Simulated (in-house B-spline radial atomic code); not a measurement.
RPA and G0W0 for Th7+, [Xe] 4f14 5d10 6s2 6p3, highest spin, as one setting changes: the highest l of the empty states. Start: PBE0. A dash marks a level of low quasi-particle weight. Computed with a B-spline radial code for spherical atoms: all electrons, scalar-relativistic (spin-free one-electron X2C), finite nucleus, each spin shell either full or empty, empty states to the listed l with an (l + 1/2)⁻⁴ tail; G0W0 by contour deformation at full frequency.

Without the two-electron picture change, the correlation of inner shells comes somewhat too large for so heavy an element.

Spin-orbit coupling, left out, splits p levels strongly here.

| highest l of the empty states | RPA summed (Eh) | RPA extrapolated (Eh) | G0W0 level (eV) |
| --- | --- | --- | --- |
| 5 | -6.4597 | -7.623 | 6p up -101.11 |
| 6 | ? | ? | ? |
| 7 | -7.1231 | -7.6015 | 6p up -101.09 |
| 8 | ? | ? | ? |
| 9 | -7.3361 | -7.5504 | 6p up -101.08 |
| 10 | -7.3853 | -7.5345 | 6p up -101.08 |
| 11 | -7.4169 | -7.5233 | 6p up -101.08 |

(1) What belongs in the row for 6?

(2) What belongs in the row for 8?

Answers

(1) RPA summed (Eh): -6.889; RPA extrapolated (Eh): -7.6262; G0W0 level (eV): 6p up -101.11.

(2) RPA summed (Eh): -7.2567; RPA extrapolated (Eh): -7.5739; G0W0 level (eV): 6p up -101.09.

Run times: 7 timed runs behind this needed 6.8 to 12 s of wall time each (median 9.3 s), on one thread (processor not recorded).
